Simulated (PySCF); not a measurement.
An unknown gives this computed stick spectrum. Method used: PySCF, TDDFT CAM-B3LYP/def2-SVPD, vertical, gas phase, core orbitals frozen in the response. Geometries: GFN2-xTB, one conformer each.

| state | ν̃ (cm⁻¹) | f | main configurations (H = HOMO, L = LUMO) |
| --- | --- | --- | --- |
| S1 | 49690 | 0.0092 | H→L (74%), H→L+1 (15%) |
| S2 | 57350 | 0.0016 | H→L+2 (59%), H→L+3 (11%) |
| S3 | 59450 | 0.054 | H→L+3 (29%), H→L+2 (25%), H→L+1 (21%) |
| S4 | 60050 | 0.0001 | H-1→L (41%), H-2→L (20%), H→L+1 (12%) |
| S5 | 61280 | 0.0086 | H-2→L (33%), H-1→L+1 (24%), H-1→L (20%) |
| S6 | 61960 | 0.0023 | H→L+3 (21%), H→L+6 (17%), H-2→L+2 (10%) |
| S7 | 63290 | 0.0057 | H-1→L+2 (24%), H-1→L+1 (13%), H-2→L+2 (10%) |
| S8 | 64140 | 0.028 | H-1→L+1 (27%), H-2→L+1 (22%) |

Triplets computed (Tamm–Dancoff): 5.85, 6.87, 7.12 eV.

Question: Which structure fits?
A. `N#CCC(=O)[Si@@H](N)[SiH3]`
B. `N#CC1COC1`
C. `Nc1ccoc1`
D. `NC[SiH]1OCCO1`
E. `o1c(cnc1)OC`

Answer: D. Its S1 lies at 6.16 eV; the nearest of the others has S1 at 5.88 eV. S1 is HOMO→LUMO (74%), HOMO→LUMO+1 (15%). Löwdin shares by element: HOMO nitrogen 58%, carbon 16% or more, hydrogen 13% or more; LUMO silicon 20%, carbon 10% or more, oxygen 10% or more, hydrogen 8% or more (atoms not listed hold the other 52%). At the same level the other candidates give, for their lowest levels:
- `COc1cnco1`: 5.88 eV (f 0.198); 5.97 eV (f 0.006); 6.69 eV (f 0.004); 6.96 eV (f 0.005); 7.10 eV (f 0.003); T1 3.99 eV; HOMO -7.69, LUMO 1.13 eV
- `Nc1ccoc1`: 5.38 eV (f 0.003); 5.60 eV (f 0.081); 6.22 eV (f 0.001); 6.48 eV (f 0.012); 6.69 eV (f 0.029); T1 3.79 eV; HOMO -7.10, LUMO 1.37 eV
- `N#CCC(=O)[Si@@H](N)[SiH3]`: 3.49 eV (f 0.002); 5.68 eV (f 0.029); 6.08 eV (f 0.016); 6.37 eV (f 0.011); 6.54 eV (f 0.016); T1 2.85 eV; HOMO -8.79, LUMO -0.74 eV
- `N#CC1COC1`: 6.99 eV (f 0.001); 7.46 eV (f 0.000); 7.51 eV (f 0.013); 7.63 eV (f 0.000); 7.94 eV (f 0.011); T1 6.39 eV; HOMO -9.48, LUMO 0.92 eV

Without π bonds the low states are Rydberg-like; a valence basis with one diffuse set may place them up to an eV too high.

Run times: 5 timed runs behind this (TDDFT CAM-B3LYP/def2-SVPD; inputs of 11 to 16 atoms) took 18 s to 2 min of wall time each (median 36 s), on one thread of various Arm Neoverse and Intel Xeon processors (where recorded). Some hosts were shared, so the times are rough.
